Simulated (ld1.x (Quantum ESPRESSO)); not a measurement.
Pseudopotential generation for Sn (Z = 50): RRKJ, PBEsol, fully relativistic.

ld1.x (Quantum ESPRESSO) 7.5 input, shortened:

```
&input
   title='Sn', zed=50., rel=2, dft='PBESOL', iswitch=3,
   config='[Kr] 4d10 5s2 5p2', rel_dist='average'
 /
 &inputp
   pseudotype=2, tm=.false., rho0=0.001, lloc=-2, rcloc=1.60,
   nlcc=.true., new_core_ps=.true., rcore=0.95
 /
3
5S  1  0   2.00   0.00  1.80  1.80  0.0
4P  2  1   6.00   0.00  1.25  1.25  0.0
4D  3  2  10.00   0.00  1.30  1.30  0.0
 &test
   configts(1)='4p6 4d10 5s2 5p2'
 /
```

Open shells are filled in proportion to 2j + 1 (rel_dist='average').

Occupied shells without a wave of their own: 5p. They enter only through the test configuration that unscreens the potential, and ld1.x also counts them in the model core charge.

All-electron outer shells of the reference configuration (PBEsol, scalar-relativistic, ld1.x):

```tsv
shell	level (eV)	outermost node (bohr)	outermost maximum (bohr)
3d	-473.39	–	0.25
4s	-133.74	0.40	0.74
4p	-89.56	0.41	0.79
4d	-25.79	0.39	0.88
5s	-10.59	0.98	2.01
5p	-3.71	1.09	2.55
```

**Question.** Estimate the cutoffs (Ry, on a coarse ladder) from which the occupation-weighted sum of valence levels, in a spherical-Bessel basis at the reference potential, stays within 10 and 1 mRy of its value at 400 Ry.

**Answer.** 90 Ry and 160 Ry.

**Question.** What does a ghost test show?

**Answer.** No extra level below or beside the all-electron valence levels (s, p1/2, p3/2, d3/2, d5/2, f tested). The logarithmic derivative shows an extra or strongly shifted pseudo pole above the reference energy (s near 0.48 Ry).

**Question.** Tests: 4p6 4d10 5s2 5p1; 4p6 4d10 5s2 5p0; 4p6 4d10 5s1 5p0; 4p6 4d9 5s2 5p3; 4p6 4d10 5s1 5p2; 4p6 4d10 5s1 5p3; 4p6 4d9 5s2 5p2. Which has the largest error in its energy relative to the reference configuration, and how large is it?

**Answer.** 4p6 4d10 5s2 5p0, with +491 meV (all-electron minus pseudo) on +20.90 eV.

ld1.x takes every shell without a wave as core, so the model core holds the 5p electrons as well and exchange and correlation see them twice. This cancels in the reference configuration, but the file is broken for other ones, and its errors say nothing about a proper core correction.

Run time: the run behind this took 2 s (wall time) on one thread (processor not recorded).
